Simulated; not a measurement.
`C[CH2][In]([F])[Cl]` + HCl → `C[CH2][In]([Cl])[Cl]` + H–F at 500 K and 1 bar (ligand exchange at the In–F bond).

Calculated with an electronic-structure code (gas phase, PBE0-D4/def2-TZVP geometries, no zero-point term in ΔE). CCSD(T)/CBS is the MP2 limit (def2-TZVPP, def2-QZVPP) plus CCSD(T) − MP2 in def2-TZVPP, frozen cores. This one scheme is used for every species. Elements past krypton have def2 core potentials. For In outer-core shells are correlated without core-valence functions, which leaves a few kJ/mol of doubt a bond. Each species was taken in one conformer, which may not be the lowest.

```
               species  CCSD(T)/CBS energy (Eh)  H − E (kJ/mol)  S (J/(mol·K))
 `C[CH2][In]([F])[Cl]`               -828.58684           226.1          460.5
                   HCl               -460.38127            32.5          201.9
`C[CH2][In]([Cl])[Cl]`              -1188.59496           225.3          471.3
                   H–F               -100.39570            39.4          188.7
```

H − E and S are ideal-gas, rigid-rotor, harmonic terms from PBE0-D4/def2-TZVP, for one conformer and one mirror image of each species. 1 Eh = 2625.50 kJ/mol, R = 8.31446 J/(mol·K).

**Question.** By hand: ΔE, ΔH, ΔS and ΔG.

**Answer.** ΔE = (-1188.59496) + (-100.39570) − (-828.58684) − (-460.38127) = -0.02255 Eh = -59.2 kJ/mol. Δ(H − E) = 225.3 + 39.4 − 226.1 − 32.5 = 6.1, so ΔH = -53.1 kJ/mol. ΔS = 471.3 + 188.7 − 460.5 − 201.9 = -2.4 J/(mol·K). ΔG = -53.1 − 500 × (-2.4)/1000 = -51.9 kJ/mol.

**Question.** By hand: the equilibrium constant, and the temperature at which ΔG would vanish if ΔH and ΔS stayed fixed.

**Answer.** log₁₀ K = −ΔG/(RT ln 10) = 5.4. ΔG = 0 at ΔH/ΔS = 22125 K, far beyond where these terms or the molecules hold.

The number of gas molecules stays the same, so ΔS is small and ΔH decides. A doubt of 5 kJ/mol in ΔE shifts log₁₀ K by 0.5 here. Other conformers and mirror images would add mixing entropy, several J/(mol·K) or more a flexible species. Modes under 60 cm⁻¹, often nearly free rotors, make the harmonic entropy too high. These are equilibria of isolated gas molecules and say nothing of rates. Largest T1 diagnostic: 0.013 (customary marks: 0.02 for closed shells, 0.045 for open ones).

Wall times of runs on species here (2 to 10 atoms): CCSD(T)/def2-QZVPP single point (2 runs), 0.75 to 0.95 s each on 2 threads; CCSD(T)/def2-TZVPP single point (4 runs), 0.25 s to 5.2 min each on 2 to 4 threads, plus one NVIDIA H100 GPU for one of the runs; PBE0-D4/def2-TZVP relaxation (4 runs), 0.65 to 91 s each on 2 to 4 threads, plus one NVIDIA H100 GPU for one of the runs; PBE0-D4/def2-TZVP vibrational analysis (4 runs), 1.2 s to 3.2 min each on 2 to 4 threads, plus one NVIDIA H100 GPU for one of the runs. They ran on AMD EPYC 7R13 or Arm Neoverse V2 (where recorded). Some hosts and some GPUs were shared with other jobs. The program was a development build.
